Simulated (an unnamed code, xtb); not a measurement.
## Relative energy of two structures of CH6BLiOSi

Structure X is a singlet given by its coordinates and structure Y is a singlet given by its coordinates. Both are isolated molecules in the gas phase, relaxed with PBE-D3(BJ)/def2-SVP.

X (Å):

```xyz
11

C    -1.0332   -1.2129   -0.9604
B    -1.0302    0.2872   -0.4276
Li   -3.0459    2.3862   -0.9726
O    -1.9716    1.1833   -0.7127
Si    0.4992    0.9821    0.7958
H    -1.9091   -1.4467   -1.6021
H    -1.0143   -1.9298   -0.1094
H    -0.1045   -1.4242   -1.5360
H     1.1857    2.1852    0.1741
H    -0.0535    1.5048    2.1098
H     1.6176    0.0328    1.1780
```

Close contacts (Å): C1–B2 1.59, B2–O4 1.33, B2–Si5 2.08, Li3–O4 1.63, C1–H6 1.11, C1–H7 1.11, C1–H8 1.11, Si5–H9 1.52, Si5–H10 1.52, Si5–H11 1.52.

Y (Å):

```xyz
11

C    -1.3831    0.6015    0.0045
B    -1.8027   -0.9042    0.3418
Li    0.0029   -3.1841   -0.1868
O    -0.9700   -1.9266    0.1611
Si   -1.6575    0.9088   -1.8357
H    -2.9641   -1.0989    0.7368
H    -1.9824    1.3498    0.5651
H    -0.3027    0.7787    0.1993
H    -3.0816    0.6226   -2.2425
H    -1.3550    2.3300   -2.2506
H    -0.7670    0.0119   -2.6631
```

Close contacts (Å): C1–B2 1.60, C1–Si5 1.89, B2–O4 1.33, Li3–O4 1.63, C1–H7 1.11, C1–H8 1.11, B2–H6 1.24, Si5–H9 1.51, Si5–H10 1.51, Si5–H11 1.51.

Which of the two would you expect CCSD(T)/def2-SVP + ΔMP2/def2-TZVPP electronic energies to favour?

Structure Y; the calculation gives E(Y) − E(X) = −5.7 kcal/mol.

Level by level:

```
                             level             geometry  E(Y) − E(X) (kcal/mol)  departure from the last row (kcal/mol)  job, with rough time for the two
                          GFN2-xTB             GFN2-xTB                      −7.5                                    −1.9                      optimisation
                         HF/STO-3G             GFN2-xTB                      −4.6                                    +1.1              single point, 0.94 s
                r2SCAN-D4/def2-SVP             GFN2-xTB                      −5.3                                    +0.4               single point, 4.1 s
               PBE-D3(BJ)/def2-SVP  PBE-D3(BJ)/def2-SVP                      −2.4                                    +3.3               optimisation, 2 min
                       HF/def2-SVP  PBE-D3(BJ)/def2-SVP                      −6.2                                    −0.6           part of the CCSD(T) run
                      MP2/def2-SVP  PBE-D3(BJ)/def2-SVP                      −6.0                                    −0.3           part of the CCSD(T) run
                  CCSD(T)/def2-SVP  PBE-D3(BJ)/def2-SVP                      −4.6                                    +1.1                      single point
CCSD(T)/def2-SVP + ΔMP2/def2-TZVPP  PBE-D3(BJ)/def2-SVP                      −5.7                                                        single point, 29 s
```

None of the levels shown reverses the order. The largest departure from CCSD(T)/def2-SVP + ΔMP2/def2-TZVPP is that of PBE-D3(BJ)/def2-SVP, 3.3 kcal/mol. The last row adds to CCSD(T) the change of the MP2 difference between the two basis sets, here −1.1 kcal/mol.

With harmonic frequencies from PBE-D3(BJ)/def2-SVP (ideal gas, rigid rotor, one conformer each, 298.15 K, 1 atm): on the last row, ΔE + ΔZPE = −5.6 kcal/mol. A mode under 50 cm⁻¹ makes harmonic enthalpies and free energies unreliable, so none is given.

The correlated steps freeze 8 core orbitals; the last core shell of Li is correlated, in a basis made for valence electrons. Run with the unnamed code, xtb 6.7.1; the last row on 2 threads of Intel(R) Xeon(R) Processor @ 2.70GHz on a shared host.
